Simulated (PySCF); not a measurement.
Computational details: GIAO PBE0/pcSseg-1 shieldings, geometry from GFN2-xTB, in PySCF (a single conformation, rapidly exchanging positions averaged, isolated molecule, non-relativistic Hamiltonian).

δ = σ(ref) − σ, references computed at the same level: ¹H, ¹³C against TMS. Acid and N–H amide carbonyl carbons lie up to 10 ppm further downfield in solution (hydrogen bonding). Shifts are as computed. Against solution values, carbons near 30 ppm lie about +3 ppm off and those near 130 ppm about +5 ppm (rms about the fit 2.1 ppm; single classes can miss by 10 ppm). Of 1328 compounds with measured shifts, 309 miss one by over three times the rms of a fit or turn the order of signals round; such compounds aren't used in these exercises. Signals without a measured value on file couldn't be tested in this way; 1H shifts scatter by 0.2 ppm about their fit, and single ones miss by 0.5 ppm. Groups on amide-type nitrogens are kept apart (slow C–N rotation). OH and NH positions are gas-phase values without hydrogen bonding to other molecules.

**Question.** Order these molecules by the shift of their most deshielded carbon-bound hydrogen, lowest δ first.
A. C=CC(=C)OCC
B. CCC(=O)O[SiH2]C#N
C. CCC1=CCCO1
D. NC(=O)C1=CCCC=C1

**Answer.** B (2.52 ppm, hydrogen on an sp3 CH2 α to a carbonyl), C (4.63 ppm, hydrogen on a β carbon of an enol-ether or enamine type C=C), A (6.31 ppm, hydrogen on an alkene CH), D (7.18 ppm, hydrogen on a β carbon of a C=C–C=O unit).

**Question.** How many ¹³C and ¹H signals does each give (equivalence by symmetry and fast rotation, but not about amide C–N or C=N bonds)? `CCC1=CCCO1`, `CCC(=O)O[SiH2]C#N`, `C=CC(=C)OCC`, `NC(=O)C1=CCCC=C1`

**Answer.** CCC1=CCCO1: 6 C, 5 H; CCC(=O)O[SiH2]C#N: 4 C, 3 H; C=CC(=C)OCC: 6 C, 7 H; NC(=O)C1=CCCC=C1: 7 C, 7 H.

Time and hardware: 4 timed runs behind this (PBE0/pcSseg-1 NMR shielding; inputs of 15 to 18 atoms) took 14 s to 2.5 min of wall time each, on one thread of various Arm Neoverse and Intel Xeon processors (where recorded). Some hosts were shared with other jobs.
